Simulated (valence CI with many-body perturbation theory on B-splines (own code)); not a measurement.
**Rg62+: E2, M1 decay**

Computed by valence CI with perturbative core correlation (CI+MBPT): three valence electrons over a frozen Dirac-Fock core [Kr] 4d10, radial functions for each j: 7 s, 7 p, 7 d, 7 f, 4 g, 2 h, with the one-electron correlation potential Σ1 (screened to all orders), the two-electron term Σ2, the three-electron term Σ3, Breit, model QED; selected single and double excitations, second order for the rest, scaled by the run's own slope (own B-spline code, finite nucleus).

The last digits are not significant, and no measured levels were compared; by estimate large intervals hold to a few tenths of a per cent, small ones and those within an open d or f shell to about a per cent. The list stops below the first excitations out of the core. Only levels of the ground parity were solved; by the run's estimate the other parity begins above the list, which can be wrong where configurations are misplaced. The start configuration was taken from a lighter ion of the sequence.

Lines 51 to 100 of 120 in falling wavelength, among levels below 2639600 cm⁻¹, chosen from the decays that carry over 1 % of a level's rate. Wavelengths and rates use the calculated energies. Electric multipoles are in the length gauge, E1 and E2 with the static RPA response of the core. Weak lines are less certain than strong ones. Lines between different terms over intervals too small for the method are left out, as are lines whose strength nearly cancels. The highest levels of a list are the least certain. Branching is blank where the lifetime is uncertain.

Levels are named by their leading jj configuration (3d3/2^4 stands for four electrons in 3d with j = 3/2), which in mixed levels can hold well under half, so a name can repeat and another be missing. Letters in brackets count levels of one name in rising energy.

| λ vac (Å) | Upper | Lower | Type | A (s⁻¹) | Branch % |
| --- | --- | --- | --- | --- | --- |
| 299.0 | (4f5/2 4f7/2^2) J=9/2 [b] | (4f5/2^2 4f7/2) J=7/2 [b] | M1 | 7.67e+05 | 70.4 |
| 297.7 | (4f5/2 4f7/2^2) J=13/2 [b] | (4f5/2^2 4f7/2) J=11/2 [b] | M1 | 1.71e+05 | 42.9 |
| 296.6 | (4f5/2 4f7/2^2) J=7/2 [a] | (4f5/2^2 4f7/2) J=7/2 [a] | M1 | 2.58e+05 | 22.9 |
| 296.1 | (4f5/2 4f7/2^2) J=15/2 | (4f5/2^2 4f7/2) J=13/2 | M1 | 3.57e+05 | 52.6 |
| 294.9 | (4f5/2 4f7/2^2) J=11/2 [a] | (4f5/2^2 4f7/2) J=13/2 | M1 | 4.68e+04 | 6.7 |
| 293.7 | (4f5/2 4f7/2^2) J=7/2 [a] | (4f5/2^2 4f7/2) J=5/2 [a] | M1 | 7.53e+05 | 67.0 |
| 288.6 | (4f7/2^3) J=11/2 | (4f5/2 4f7/2^2) J=9/2 [b] | M1 | 5.17e+05 | 33.8 |
| 286.5 | (4f5/2 4f7/2^2) J=3/2 [a] | (4f5/2^2 4f7/2) J=3/2 [a] | M1 | 9.16e+05 | 80.4 |
| 286.1 | (4f5/2 4f7/2^2) J=7/2 [b] | (4f5/2^2 4f7/2) J=9/2 [b] | M1 | 1.08e+04 | 1.3 |
| 283.8 | (4f5/2 4f7/2^2) J=3/2 [a] | (4f5/2^2 4f7/2) J=5/2 [a] | M1 | 1.32e+05 | 11.6 |
| 281.9 | (4f5/2 4f7/2^2) J=13/2 [a] | (4f5/2^2 4f7/2) J=11/2 [a] | M1 | 1.35e+06 | 90.8 |
| 281.2 | (4f7/2^3) J=9/2 | (4f5/2 4f7/2^2) J=7/2 [a] | M1 | 6.34e+05 | 41.7 |
| 280.4 | (4f5/2 4f7/2^2) J=3/2 [b] | (4f5/2^2 4f7/2) J=3/2 [b] | M1 | 2.86e+05 | 22.7 |
| 279.8 | (4f5/2 4f7/2^2) J=3/2 [b] | (4f5/2^2 4f7/2) J=1/2 | M1 | 5.98e+05 | 47.4 |
| 279.4 | (4f5/2 4f7/2^2) J=3/2 [b] | (4f5/2^2 4f7/2) J=5/2 [b] | M1 | 1.75e+05 | 13.9 |
| 279.1 | (4f5/2 4f7/2^2) J=9/2 [a] | (4f5/2^2 4f7/2) J=9/2 [a] | M1 | 8.12e+05 | 66.6 |
| 278.8 | (4f7/2^3) J=9/2 | (4f5/2 4f7/2^2) J=11/2 [a] | M1 | 1.77e+05 | 11.6 |
| 274.1 | (4f5/2^2 4f7/2) J=9/2 [a] | (4f5/2^3) J=9/2 | M1 | 5.53e+05 | 99.9 |
| 271.7 | (4f5/2 4f7/2^2) J=13/2 [b] | (4f5/2^2 4f7/2) J=15/2 | M1 | 5.46e+04 | 13.7 |
| 270.2 | (4f5/2 4f7/2^2) J=5/2 [b] | (4f5/2^2 4f7/2) J=3/2 [b] | M1 | 2.75e+05 | 18.4 |
| 270.1 | (4f5/2 4f7/2^2) J=11/2 [a] | (4f5/2^2 4f7/2) J=9/2 [a] | M1 | 4.47e+05 | 64.1 |
| 269.8 | (4f7/2^3) J=9/2 | (4f5/2 4f7/2^2) J=9/2 [a] | M1 | 6.19e+05 | 40.7 |
| 269.2 | (4f5/2 4f7/2^2) J=5/2 [b] | (4f5/2^2 4f7/2) J=5/2 [b] | M1 | 6.00e+05 | 40.1 |
| 267.8 | (4f5/2 4f7/2^2) J=7/2 [a] | (4f5/2^2 4f7/2) J=9/2 [a] | M1 | 2.16e+04 | 1.9 |
| 267.6 | (4f5/2 4f7/2^2) J=5/2 [a] | (4f5/2^2 4f7/2) J=7/2 [a] | M1 | 2.00e+05 | 28.2 |
| 267.5 | (4f5/2 4f7/2^2) J=5/2 [a] | (4f5/2^2 4f7/2) J=3/2 [a] | M1 | 2.38e+05 | 33.6 |
| 267.4 | (4f5/2 4f7/2^2) J=9/2 [b] | (4f5/2^2 4f7/2) J=7/2 [a] | M1 | 9.15e+04 | 8.4 |
| 266.4 | (4f7/2^3) J=15/2 | (4f5/2 4f7/2^2) J=13/2 [a] | M1 | 1.05e+06 | 71.2 |
| 265.3 | (4f5/2 4f7/2^2) J=17/2 | (4f5/2^2 4f7/2) J=15/2 | M1 | 3.62e+05 | 99.4 |
| 265.2 | (4f5/2 4f7/2^2) J=5/2 [a] | (4f5/2^2 4f7/2) J=5/2 [a] | M1 | 8.49e+04 | 12.0 |
| 263.3 | (4f5/2^2 4f7/2) J=5/2 [b] | (4f5/2^3) J=3/2 | M1 | 2.36e+05 | 38.6 |
| 262.9 | (4f5/2^2 4f7/2) J=1/2 | (4f5/2^3) J=3/2 | M1 | 4.24e+05 | 99.6 |
| 262.4 | (4f5/2^2 4f7/2) J=3/2 [b] | (4f5/2^3) J=3/2 | M1 | 6.19e+03 | 2.8 |
| 262.1 | (4f5/2 4f7/2^2) J=9/2 [c] | (4f5/2^2 4f7/2) J=9/2 [b] | M1 | 1.63e+05 |  |
| 261.4 | (4f5/2 4f7/2^2) J=5/2 [c] | (4f5/2^2 4f7/2) J=7/2 [c] | M1 | 4.89e+05 | 64.2 |
| 258.8 | (4f7/2^3) J=11/2 | (4f5/2 4f7/2^2) J=11/2 [a] | M1 | 2.48e+05 | 16.2 |
| 258.1 | (4f5/2 4f7/2^2) J=7/2 [b] | (4f5/2^2 4f7/2) J=5/2 [b] | M1 | 5.92e+05 | 70.8 |
| 255.1 | (4f5/2 4f7/2^2) J=5/2 [b] | (4f5/2^2 4f7/2) J=7/2 [b] | M1 | 2.48e+05 | 16.6 |
| 253.6 | (4f5/2 4f7/2^2) J=1/2 | (4f5/2^2 4f7/2) J=3/2 [a] | M1 | 4.60e+04 | 6.5 |
| 252.5 | (4f5/2^2 4f7/2) J=13/2 | (4f5/2^3) J=9/2 | E2 | 5.93e+01 | 1.5 |
| 251.0 | (4f7/2^3) J=11/2 | (4f5/2 4f7/2^2) J=9/2 [a] | M1 | 2.90e+05 | 19.0 |
| 251.0 | (4f5/2 4f7/2^2) J=9/2 [a] | (4f5/2^2 4f7/2) J=11/2 [a] | M1 | 1.23e+05 | 10.1 |
| 249.7 | (4f5/2 4f7/2^2) J=11/2 [b] | (4f5/2^2 4f7/2) J=13/2 | M1 | 5.79e+04 | 9.6 |
| 249.3 | (4f5/2^2 4f7/2) J=7/2 [a] | (4f5/2^3) J=9/2 | M1 | 1.36e+05 | 87.8 |
| 247.5 | (4f5/2 4f7/2^2) J=13/2 [b] | (4f5/2^2 4f7/2) J=13/2 | M1 | 1.66e+05 | 41.8 |
| 245.2 | (4f5/2 4f7/2^2) J=7/2 [b] | (4f5/2^2 4f7/2) J=7/2 [b] | M1 | 7.79e+04 | 9.3 |
| 243.6 | (4f5/2 4f7/2^2) J=11/2 [a] | (4f5/2^2 4f7/2) J=11/2 [a] | M1 | 1.56e+05 | 22.4 |
| 242.5 | (4f5/2 4f7/2^2) J=7/2 [c] | (4f5/2^2 4f7/2) J=9/2 [b] | M1 | 3.23e+05 |  |
| 240.3 | (4f5/2 4f7/2^2) J=9/2 [c] | (4f5/2^2 4f7/2) J=11/2 [b] | M1 | 2.07e+05 |  |
| 237.4 | (4f5/2 4f7/2^2) J=3/2 [b] | (4f5/2^2 4f7/2) J=5/2 [a] | M1 | 1.98e+05 | 15.7 |

Timing: the run behind this took 42 s (wall time) on one thread of Intel Xeon at 2.3 GHz. The host was shared with other jobs.
